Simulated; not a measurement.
Gas-phase electronic energies from the program, PBE0-D4/def2-TZVP geometries. CBS: MP2 limit from def2 TZ/QZ plus the TZ coupled-cluster correction, frozen cores. This one scheme is used for every species. DFT in def2-TZVPP. One conformer a species, not always the lowest.

Consider the substitution at a C–Si bond: `OC[SiH2][SiH3]` + `NBF` → `OCNBF` + `[SiH3][SiH3]`.

| species | r2SCAN energy (Eh) |
| --- | --- |
| `OC[SiH2][SiH3]` | -697.05188 |
| `NBF` | -181.33979 |
| `OCNBF` | -295.84997 |
| `[SiH3][SiH3]` | -582.53202 |

Question: Work out ΔE.

Answer: ΔE = (-295.84997) + (-582.53202) − (-697.05188) − (-181.33979) = 0.00968 Eh = +6.1 kcal/mol. CCSD(T)/CBS gives +5.9 kcal/mol.

Largest T1 diagnostic among the species: 0.013.

In def2-TZVPP, CCSD(T) changes the Hartree–Fock value by +2.3 kcal/mol (the triples alone add +0.3 kcal/mol) and MP2 changes it by +2.9 kcal/mol.

Wall-clock times of runs on species here: CCSD(T)/def2-TZVPP single point (4 runs), 3.1 s to 2 min each. They ran on 2 to 4 threads of Arm Neoverse V1 or Arm Neoverse V2 (where recorded). Some shared hosts; development build.
